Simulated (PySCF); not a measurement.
Ranking problems on computed properties.

All species are isolated and taken at one optimised geometry, non-relativistic unless stated; the electronic structure was computed with PySCF and density fitting.

The conformers computed, where there is a choice (atom-mapped SMILES and torsion angles):
- `[CH:1]#[C:2][C:3](=[O:4])[O:5][Si@H:6]([CH3:7])[O:8][CH3:9]`: C2–C3–O5–Si6 178°, C3–O5–Si6–C7 -58°, O5–Si6–O8–C9 -55°
- `[CH2:1]=[CH:2][CH2:3]/[CH:4]=[CH:5]\[Si@@H:6]([C:7]#[N:8])[CH:9]=[O:10]`: C1–C2–C3–C4 -119°, C2–C3–C4–C5 116°, C4–C5–Si6–C7 -175°, C5–Si6–C9–O10 99°
- `[CH3:1][CH2:2][O:3][Si@H:4]([CH3:5])[C:6]([CH3:7])([CH3:8])[CH3:9]`: C1–C2–O3–Si4 169°, C2–O3–Si4–C5 -56°, O3–Si4–C6–C7 -175°
- `[CH3:1][O:2][c:3]1[o:4][cH:5][cH:6][c:7]1[SiH2:8][OH:9]`: C1–O2–C3–O4 0°, C6–C7–Si8–O9 180°, H–O9–Si8–C7 0°
- `[CH3:1][S:2][c:3]1[cH:4][cH:5][n:6]([SiH3:7])[cH:8]1`: C1–S2–C3–C4 171°
- `[CH3:1][O:2][Si:3]([Cl:4])([O:5][CH3:6])[O:7][CH3:8]`: C1–O2–Si3–Cl4 -61°, O2–Si3–O5–C6 177°, O2–Si3–O7–C8 59°
- `[CH3:1][Si:2]([NH2:3])([C:4]#[N:5])[C:6]#[N:7]`: H–N3–Si2–C1 -170°, H–N3–Si2–C1 43°

Problem. Rank by dipole moment, lowest first (PBE0/pcSseg-1 at GFN2-xTB geometries).
A. `[Si@@H](C)(OC)OC(C#C)=O`
B. `C=CC/C=C\[Si@@H](C#N)C=O`
C. `CCO[Si@H](C)C(C)(C)C`
D. `COc1occc1[SiH2]O`

Solution. C (1.12 D), A (2.57 D), D (3.44 D), B (3.66 D).

Problem. Rank by HOMO–LUMO gap, lowest first (PBE0/pcSseg-1 at GFN2-xTB geometries).
A. `COc1occc1[SiH2]O`
B. `CCO[Si@H](C)C(C)(C)C`
C. `C#CC(=O)O[Si@H](C)OC`
D. `C=CC/C=C\[Si@@H](C#N)C=O`

Solution. D (5.29 eV), A (6.62 eV), C (6.86 eV), B (8.78 eV).

Problem. Rank by HOMO energy, lowest first (PBE0/pcSseg-1 at GFN2-xTB geometries).
A. `CCO[Si@H](C)C(C)(C)C`
B. `C=CC/C=C\[Si@@H](C#N)C=O`
C. `C#CC(=O)O[Si@H](C)OC`
D. `COc1occc1[SiH2]O`

Solution. C (-8.31 eV), A (-7.56 eV), B (-7.41 eV), D (-6.18 eV).

Problem. Rank by smallest rotational constant, highest first (GFN2-xTB).
A. `O(C)[Si](OC)(Cl)OC`
B. `C=CC/C=C\[Si@@H](C#N)C=O`
C. `COc1occc1[SiH2]O`
D. `CSc1ccn([SiH3])c1`
E. `CCO[Si@H](C)C(C)(C)C`
F. `C[Si](N)(C#N)C#N`

Solution. F (1.407 GHz), A (1.094 GHz), C (0.763 GHz), E (0.706 GHz), D (0.636 GHz), B (0.534 GHz).

Problem. By how much do the two ends of that ranking differ?

Solution. By 0.873 GHz, between `C[Si](N)(C#N)C#N` and `C=CC/C=C\[Si@@H](C#N)C=O`.

Time and hardware: 7 timed runs behind this (inputs of 12 to 27 atoms) took 51 s to 2.6 min of wall time each (median 83 s), on one thread of various Arm Neoverse and Intel Xeon processors. The hosts were shared with other jobs, which can slow a run.
